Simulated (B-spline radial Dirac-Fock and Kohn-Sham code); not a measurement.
Calculated with a radial finite-basis atomic code, using relaxed Dirac-Fock hole states (ΔSCF) with Breit and QED corrections and a finite nucleus. Free atoms and ions in their tabulated ground configurations, energies from the vacuum level.

Q: Order these levels by binding energy, lowest first.
A. Pr³⁺ 3s
B. Nb 2p3/2
C. Ho 3d5/2
D. Ru⁶⁺ 2p3/2
E. Os 3p1/2
F. Pu⁴⁺ 4s

A: C (1353.8 eV), A (1546.8 eV), F (1617.9 eV), B (2376.8 eV), E (2807.8 eV), D (2947.7 eV).
